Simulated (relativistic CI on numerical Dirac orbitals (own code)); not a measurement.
What each ingredient does to the levels of Fm⁶²⁺

Base calculation: Dirac-Coulomb-Breit CI, separate exchange-only KLI orbitals for each configuration, QED by a radiative potential, unscaled Slater integrals.

Configuration list (outside the closed core [Ar] 3d10): 4s2 4p6 4d2, 4s2 4p6 4d 4f, 4s2 4p5 4d3, 4s2 4p5 4d2 4f, 4s 4p6 4d3, 4s 4p6 4d2 4f, 4s2 4p6 4f 5s, 4s2 4p6 4d 5s, 4s2 4p6 4d 5p, 4s2 4p6 4d 5d, 4s2 4p5 4d2 5s, 4s2 4p6 4d 5f, 4s2 4p6 4d 5g, 4s2 4p6 5s 5p, 4s 4p6 4d2 5s, 4s2 4p6 4d 6s, 4s2 4p6 4d 6d, 4s2 4p6 4d 6g, 4s2 4p6 4f2, 4s2 4p5 4f3, 4s 4p6 4f3, 4p6 4d4, 4p5 4d5, 4p5 4d4 4f, 4s2 4p6 4f 5p, 4s2 4p5 4f2 5p, 4s 4p6 4f2 5p, 4s2 4p6 5s2, 4s2 4p5 4f 5s2, 4s 4p6 4f 5s2, 4s2 4p6 5p2, 4s2 4p5 4f 5p2, 4s 4p6 4f 5p2, 4p6 4d3 5s, 4p5 4d4 5s, 4p5 4d3 4f 5s, 4s 4p6 4d 5s2, 4s 4p5 4d 4f 5s2, 4p6 4d 4f 5s2. Double excitations out of closed p, d and f shells are left out; levels of such configurations are missing from the list, as are those of other unlisted configurations, and high levels can miss mixing partners. These lack a partner that the ground configuration has and come out too high: 4s2 4p5 4d2 5s, 4s 4p6 4d2 5s.

The lowest level and the first level of each name with at least 55 % of one term (blank where a level has no safe partner in the second run):

| Level | Base (eV) | Shift (eV) |
| --- | --- | --- |
| 4s2 4p6 4d2 3F_2 | 0.000 | 0.000 |
| 4s2 4p6 4d2 3P_0 | 14.343 | +0.263 |
| 4s2 4p6 4d2 3F_3 | 89.444 | -0.025 |
| 4s2 4p6 4d2 3P_1 | 98.061 | +0.348 |
| 4s2 4p6 4d2 1G_4 | 98.124 | +0.278 |
| 4s2 4p6 4d2 3F_4 | 183.798 | +0.108 |
| 4s2 4p6 4d2 1S_0 | 203.761 | -0.137 |
| 4s2 4p6 4d 4f 3H°_4 | 394.576 | -2.911 |
| 4s2 4p5 4d3 3P°_1 | 444.848 | -3.572 |
| 4s2 4p5 4d3 3I°_7 | 445.466 | -3.237 |

At this charge energies of transitions that change n are usually good to better than 1 %, and those within a shell (Δn = 0) to a few per cent.

Q: One thing was changed in a second run, which moved the levels as shown. Which?
A. Breit term removed
B. configuration mixing switched off
C. QED terms removed
D. valence Slater integrals scaled by 0.9

A: B. Configuration mixing switched off. Without mixing, levels that were pushed by configurations of the same parity and J return to their single-configuration places.

LS names give the leading component of a level, which can be under half, so a name can repeat, a term be missing and a line seem to break the LS rules.

Cost: two timed runs behind this took 13 s of wall time each, on one thread of Arm Neoverse V2. The hosts were shared with other jobs.
